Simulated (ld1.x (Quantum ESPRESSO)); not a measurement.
**Cutoff test, polonium (Po), TM**

polonium (Po), norm-conserving Troullier–Martins (Kleinman–Bylander form), made with ld1.x (Quantum ESPRESSO) 7.5 (BLYP, scalar-relativistic). Core [Xe] 4f14, reference 5d10 6s2 6p3.5 (charge +0.5). Waves: 6s (bound): rc 1.65 bohr; 6p (bound): rc 2.15 bohr; 5d (bound): rc 1.20 bohr. Local part: the d channel. Core correction: none.

The pseudo-atom Hamiltonian at the reference potential is diagonalised in spherical Bessel functions j_l(qr) that vanish at 20 bohr, with q² up to the cutoff. All-electron valence levels (Ry): 6s -1.5209, 6p -0.6646, 5d -2.7258.

Q: How do the lowest levels (Ry) of each channel move with the cutoff, and are there ghosts?

A:

```json
{"cutoff (Ry)": "8", "s #1": "-1.4705", "s #2": "-0.4730", "p #1": "-0.6556", "p #2": "-0.0931", "p #3": "0.0228", "d #1": "-0.6428", "d #2": "-0.0413", "f #1": "0.0265", "f #2": "0.1313", "Σ f·Δε (mRy)": "20962.9"}
{"cutoff (Ry)": "18", "s #1": "-5.1770", "s #2": "-1.4937", "p #1": "-0.6651", "p #2": "-0.0938", "p #3": "0.0210", "d #1": "-1.8511", "d #2": "-0.0648", "f #1": "0.0265", "f #2": "0.1308", "Σ f·Δε (mRy)": "8802.8"}
{"cutoff (Ry)": "35", "s #1": "-6.8409", "s #2": "-1.5182", "p #1": "-1.9576", "p #2": "-0.6646", "p #3": "-0.0924", "d #1": "-2.6279", "d #2": "-0.0779", "f #1": "0.0264", "f #2": "0.1305", "Σ f·Δε (mRy)": "984.9"}
{"cutoff (Ry)": "60", "s #1": "-6.8805", "s #2": "-1.5204", "p #1": "-2.0734", "p #2": "-0.6646", "p #3": "-0.0924", "d #1": "-2.7226", "d #2": "-0.0801", "f #1": "0.0264", "f #2": "0.1305", "Σ f·Δε (mRy)": "33.1"}
{"cutoff (Ry)": "100", "s #1": "-6.8900", "s #2": "-1.5208", "p #1": "-2.0802", "p #2": "-0.6646", "p #3": "-0.0924", "d #1": "-2.7254", "d #2": "-0.0801", "f #1": "0.0264", "f #2": "0.1305", "Σ f·Δε (mRy)": "4.6"}
{"cutoff (Ry)": "160", "s #1": "-6.8900", "s #2": "-1.5209", "p #1": "-2.0808", "p #2": "-0.6646", "p #3": "-0.0924", "d #1": "-2.7258", "d #2": "-0.0801", "f #1": "0.0264", "f #2": "0.1305", "Σ f·Δε (mRy)": "0.3"}
{"cutoff (Ry)": "400", "s #1": "-6.8901", "s #2": "-1.5209", "p #1": "-2.0808", "p #2": "-0.6646", "p #3": "-0.0924", "d #1": "-2.7258", "d #2": "-0.0801", "f #1": "0.0264", "f #2": "0.1305", "Σ f·Δε (mRy)": "0.0"}
```

Result: ghost states, extra bound levels that the all-electron valence spectrum of the same l lacks: s at -93.7 eV, p at -28.3 eV (a true bound ghost makes a file unfit for plane-wave use); 10 mRy is reached at 100 Ry and 1 mRy at 120 Ry.

3 of 7 tests not solved or not reliable.

Run time: the run behind this took 4.6 s (wall time) on one thread (processor not recorded).
